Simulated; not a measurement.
Isolated molecules relaxed with PBE0-D4/def2-TZVP; ΔE leaves out vibrations. CBS: MP2 limit from def2 TZ/QZ plus the TZ coupled-cluster correction, frozen cores. For Se outer-core shells are correlated without core-valence functions, which leaves a few kJ/mol of doubt a bond. Scalar relativity is left out up to krypton. One conformer a species, not always the lowest.

Consider the ligand exchange at a B–N bond: `CBNC=[Se]` + `FCS` → `CBSCF` + `NC=[Se]`.

`CBNC=[Se]`:

```xyz
11

C    -0.611    1.239    0.756
B     0.655    0.349    0.591
N     0.753   -0.768   -0.295
C    -0.194   -1.254   -1.131
Se    0.001   -2.645   -2.205
H    -1.488    0.969    0.167
H    -0.349    2.276    0.517
H    -0.902    1.258    1.812
H     1.646    0.571    1.225
H     1.621   -1.289   -0.337
H    -1.132   -0.708   -1.101
```

`FCS`:

Cartesian coordinates in Å:
```
F -0.618 -0.650 -1.238
C -0.001 -0.474 -0.022
S -0.449 1.063 0.775
H 1.077 -0.529 -0.177
H -0.324 -1.272 0.650
H 0.315 1.862 0.013
```

`CBSCF`:

```xyz
11

C     0.244   -0.388    2.062
B    -0.163    0.037    0.621
S     0.709   -0.611   -0.787
C    -0.088    0.212   -2.180
F     0.558    1.375   -2.508
H    -0.624   -0.801    2.588
H     1.062   -1.108    2.120
H     0.530    0.504    2.631
H    -1.065    0.796    0.412
H    -0.043   -0.459   -3.040
H    -1.121    0.445   -1.919
```

`NC=[Se]`:

```xyz
6

N     0.012    0.655   -0.352
C    -0.137   -0.531    0.226
Se    1.066   -1.357    1.245
H    -0.713    1.063   -0.918
H     0.874    1.163   -0.223
H    -1.102   -0.993    0.023
```

```csv
level,ΔE (eV)
HF/def2-TZVPP,0.27
MP2/def2-TZVPP,0.23
```

Problem. What does CCSD(T)/CBS give? (An estimate is asked.)

Solution. Computed: +0.24 eV. The listed levels differ from it by 0.03, -0.01 eV.

Largest T1 diagnostic among the species: 0.017.

CCSD(T)/CBS has its own doubt, a few kJ/mol and more with outer-core shells, so smaller differences from it don't rank the levels.

Wall-clock times of runs on species here (6 to 11 atoms): PBE0-D4/def2-TZVPP single point (4 runs), 1.4 to 3 s each; PBE0-D4/def2-TZVP relaxation (4 runs), 13 to 39 s each; PBE0-D4/def2-TZVP vibrational analysis (3 runs), 38 s to 7.5 min each; CCSD(T)/def2-TZVPP single point (4 runs), 14 s to 3.7 min each. They ran on 2 to 4 threads of Arm Neoverse V1 or Arm Neoverse V2 (where recorded). Some hosts were shared, so the times are rough. The program was a development build.
